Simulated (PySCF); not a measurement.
Species: cyclo-(Me2GeO)2, C4H12Ge2O2.
Structure used (PBE0-D3(BJ)/def2-SVP), in Å, numbered top down from 1:
```
atom  x, y, z in Å
Ge1   -0.5562   -0.7700    0.9030
C2    -1.1033   -2.5924    0.5380
C3    -0.8917   -0.1783    2.7170
O4     1.1310   -0.4175    0.3414
Ge5    0.5426    0.7673   -0.8972
C6     0.8845    0.1870   -2.7140
C7     1.0835    2.5892   -0.5196
O8    -1.1448    0.4083   -0.3423
H9    -0.8998   -2.8379   -0.5131
H10   -0.5501   -3.2901    1.1839
H11   -2.1793   -2.7123    0.7331
H12   -0.3037   -0.7805    3.4254
H13   -0.6117    0.8783    2.8255
H14   -1.9582   -0.2922    2.9617
H15    0.2952    0.7878   -3.4224
H16    0.6089   -0.8706   -2.8242
H17    1.9512    0.3060   -2.9551
H18    0.4902    3.2917   -1.1235
H19    2.1473    2.7285   -0.7628
H20    0.9268    2.8118    0.5446
```

The closed-shell ground state was solved at several levels (PySCF, density fitting, gas phase). The calculation is non-relativistic and has no spin–orbit coupling, an omission that weighs most on germanium. The dipole stays under 0.02 D at every level.

| level | basis functions | HOMO (eV) | LUMO (eV) | gap (eV) |
| --- | --- | --- | --- | --- |
| PBE/pcSseg-1 (pcSseg-2 on Ge) | 288 | -5.93 | -0.34 | 5.59 |
| B3LYP/pcSseg-1 (pcSseg-2 on Ge) | 288 | -7.10 | 0.32 | 7.42 |
| wB97X-D/def2-SVPD | 298 | -9.25 | 1.79 | 11.04 |
| PBE/pcJ-1 (pcSseg-1 on Ge) | 364 | -5.97 | -0.28 | 5.69 |

(1) What might PBE0/pcSseg-1 (pcSseg-2 on Ge) (288 basis functions) give for the same quantities?

(2) Over all these levels, which gives the widest orbital gap and which the narrowest?

(3) In the pcSseg-1 (pcSseg-2 on Ge) basis, how does the gap go with the fixed share of exact exchange?

## Answers

(1) HOMO -7.35 eV, LUMO 0.55 eV, gap 7.90 eV.

(2) wB97X-D/def2-SVPD (range-separated hybrid) has the widest, 11.04 eV, and PBE/pcSseg-1 (pcSseg-2 on Ge) (GGA) the narrowest, 5.59 eV. Functional and basis both differ between the two, so the spread mixes both effects.

(3) PBE (0 %) 5.59 eV; B3LYP (20 %) 7.42 eV; PBE0 (25 %) 7.90 eV. Each rise in the share widens the gap here.

One conformer stands for the species.

Wall-clock times with 20 atoms in the input: B3LYP/pcSseg-1 Ge:pcSseg-2 NMR shielding, 41 s; PBE/pcSseg-1 Ge:pcSseg-2 NMR shielding, 48 s; PBE/pcJ-1 Ge:pcSseg-1 indirect spin-spin coupling, 52 s; PBE0/pcSseg-1 Ge:pcSseg-2 NMR shielding, 56 s; TDDFT wB97X-D/def2-SVPD, 83 s. They ran on 2 threads of Intel Xeon Platinum 8581C. This isn't a like-for-like benchmark. The hosts were shared with other jobs.
